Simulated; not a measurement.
Someone proposes this structure and relaxes it. C3H9Si (intended: SMILES [CH2][SiH](C)C), all coordinates scaled by 0.88.

```xyz
13

C     -0.1545     1.6601     0.2871
Si    -0.0793     0.2057    -0.4321
C     -1.2421    -0.8211     0.2215
C      1.4135    -0.5175    -0.1602
H     -0.4126     2.4464    -0.1722
H      0.0319     1.7884     1.2069
H     -0.2797     0.3266    -1.7062
H     -1.1857    -1.6938    -0.1635
H     -2.1226    -0.4871     0.0629
H     -1.1305    -0.9102     1.1668
H      2.1046    -0.0858    -0.6612
H      1.4007    -1.4387    -0.4128
H      1.6563    -0.4729     0.7630
```
Charge 0, spin multiplicity 2.

Task: Describe the outcome of relaxing it with PBE0/def2-TZVP, unrestricted as run.

Result: After 52 energy evaluations the energy has fallen by 5.68 eV and the intended bonds are there. The end point (Cs): minimum.

Final geometry:
Bond lengths (Å): C1–Si2 1.847, C1–H5 1.086, C1–H6 1.086, Si2–C3 1.874, Si2–C4 1.874, Si2–H7 1.498, C3–H8 1.093, C3–H9 1.093, C3–H10 1.093, C4–H11 1.093, C4–H12 1.093, C4–H13 1.093; angles (°): Si2–C1–H5 122.9, Si2–C1–H6 122.9, H5–C1–H6 114.1, C1–Si2–C3 110.3, C1–Si2–C4 110.3, C1–Si2–H7 108.7, C3–Si2–C4 111.5, C3–Si2–H7 108.0, C4–Si2–H7 108.0, Si2–C3–H8 110.8, Si2–C3–H9 111.0, Si2–C3–H10 111.1, H8–C3–H9 107.8, H8–C3–H10 108.1, H9–C3–H10 108.0, Si2–C4–H11 111.0, Si2–C4–H12 110.8, Si2–C4–H13 111.1, H11–C4–H12 107.8, H11–C4–H13 108.0, H12–C4–H13 108.1.

At the end point <S²> = 0.75. Bonds are judged by distance (1.2 times the sum of covalent radii, 1.32 for bridging hydrogen, 1.5 where pieces are held stiffly; atoms across a flat four-ring of two O, N, S or halogen bridges, and doubly bridged s-block atoms, are not joined).
